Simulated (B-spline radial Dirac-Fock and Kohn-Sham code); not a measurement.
Elastic scattering of 42.2 keV electrons by neutral berkelium

Level of theory: relativistic (Dirac) partial waves in the static field of the Dirac-Fock atom with Furness-McCarthy exchange, without polarisation or absorption potentials; a radial B-spline solver.

```tsv
θ (°)	dσ/dΩ (Å²/sr)	Sherman function
5	2.25	0.000
10	0.272	0.001
15	0.0761	-0.002
20	0.0318	-0.007
25	0.0158	-0.010
30	0.00864	-0.005
35	0.00513	0.010
40	0.00325	0.037
45	0.00218	0.073
50	0.00153	0.109
55	0.00113	0.140
60	0.000862	0.154
65	0.000683	0.146
70	0.000560	0.112
75	0.000473	0.054
80	0.000411	-0.024
85	0.000367	-0.114
90	0.000335	-0.207
95	0.000312	-0.294
100	0.000296	-0.370
105	0.000285	-0.429
110	0.000278	-0.471
115	0.000275	-0.494
120	0.000273	-0.500
125	0.000273	-0.492
130	0.000274	-0.471
135	0.000277	-0.441
140	0.000279	-0.404
145	0.000282	-0.361
150	0.000285	-0.315
155	0.000288	-0.265
160	0.000290	-0.214
165	0.000292	-0.161
170	0.000293	-0.108
175	0.000294	-0.054
```

The total elastic cross section is 0.503 Å², the first transport cross section 0.00744 Å² and the second, weighted with (3/2) sin²θ, 0.0140 Å². The mean deflection is ⟨1 − cos θ⟩ = 0.0148, and 0.36 % of the collisions scatter beyond 90°.

On this grid of angles the cross section has a minimum near 120°.

Values without a named source are computed, but for edge energies of neutral atoms, which are taken from tables.
